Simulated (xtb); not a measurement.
Species: C2H6Si, SMILES `C1C[SiH2]1` (charge 0, multiplicity 1).

Question: Give a relaxed geometry from GFN2-xTB in xtb.

Answer: One answer among several that fit: the end point of this relaxation (other conformers can exist; outside a Z-matrix the atoms follow the SMILES, hydrogens last).
Bonded distances (Å): C1–C2 1.535, C1–Si3 1.881, C1–H4 1.081, C1–H5 1.081, C2–Si3 1.881, C2–H6 1.081, C2–H7 1.081, Si3–H8 1.451, Si3–H9 1.451. Angles (°): C2–C1–Si3 65.9, C2–C1–H4 115.9, C2–C1–H5 115.9, Si3–C1–H4 120.3, Si3–C1–H5 120.3, H4–C1–H5 111.3, C1–C2–Si3 65.9, C1–C2–H6 115.9, C1–C2–H7 115.9, Si3–C2–H6 120.3, Si3–C2–H7 120.3, H6–C2–H7 111.3, C1–Si3–C2 48.1, C1–Si3–H8 118.4, C1–Si3–H9 118.4, C2–Si3–H8 118.3, C2–Si3–H9 118.3, H8–Si3–H9 117.3.
